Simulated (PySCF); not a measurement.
Trends in electronic spectra. Method used: PySCF, TDDFT PBE0/def2-SVPD, vertical, gas phase, core orbitals frozen in the response. Geometries: GFN2-xTB; one conformer of each isolated species. Triplets are in the Tamm–Dancoff approximation.

Question: Rank by computed LUMO energy, highest first.
A. `CC#C[SiH2]C/C=C/Cl`
B. `FC(F)(F)C(F)(F)C[SiH3]`
C. `O=C[C@@H](F)C[SiH2]F`
D. `Cn1cncc1Cl`
E. `CCC/C(F)=C(/C)F`

Answer: E (0.50 eV), D (0.36 eV), B (0.21 eV), A (-0.20 eV), C (-1.66 eV).

| SMILES | LUMO (eV) | α (au) | gap (eV) | S1 (eV) | first f ≥ 0.01 (nm) | S1 mainly |
| --- | --- | --- | --- | --- | --- | --- |
| CCC/C(F)=C(/C)F | 0.50 | 75.6 | 7.37 | 6.39 | 194 | H→L+1 (54%) |
| Cn1cncc1Cl | 0.36 | 72.0 | 7.01 | 5.88 | 196 | H→L+1 (70%) |
| FC(F)(F)C(F)(F)C[SiH3] | 0.21 | 67.8 | 9.90 | 8.78 | 141 | H→L (96%) |
| CC#C[SiH2]C/C=C/Cl | -0.20 | 113.5 | 6.64 | 5.85 | 212 | H→L+1 (66%) |
| O=C[C@@H](F)C[SiH2]F | -1.66 | 63.6 | 6.52 | 4.26 | 191 | H→L (96%) |

H and L stand for HOMO and LUMO.

Cost: 5 timed runs behind this (TDDFT PBE0/def2-SVPD; inputs of 12 to 18 atoms) took 21 s to 2.5 min of wall time each (median 61 s), on one thread of various Arm Neoverse and Intel Xeon processors (where recorded). Some hosts were shared with other jobs, which can slow a run.
